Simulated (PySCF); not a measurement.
fluoroethane (C₂H₅F), SMILES CCF. Atoms are numbered in the order given.

```xyz
8

C     -0.2253     1.1954     0.0000
C      0.5487    -0.1028     0.0000
F     -0.3396    -1.1938     0.0000
H      0.4726     2.0463     0.0000
H     -0.8612     1.2710    -0.8927
H     -0.8612     1.2710     0.8927
H      1.1828    -0.1997     0.8963
H      1.1828    -0.1997    -0.8963
```

Coordinates come from a PBE-D3(BJ)/def2-TZVP optimisation.

Computed with PBE/def2-TZVPD in PySCF.

Mulliken values depend strongly on the basis, most of all with diffuse functions as here. Atomic charges (e):

| atom | Mulliken | IAO | meta-Löwdin |
|---|---|---|---|
| C1 | -0.64 | -0.45 | -0.36 |
| C2 | 0.00 | 0.03 | 0.08 |
| F3 | -0.27 | -0.34 | -0.32 |
| H4 | 0.23 | 0.15 | 0.13 |
| H5 | 0.19 | 0.15 | 0.12 |
| H6 | 0.19 | 0.15 | 0.12 |
| H7 | 0.15 | 0.14 | 0.11 |
| H8 | 0.15 | 0.14 | 0.11 |
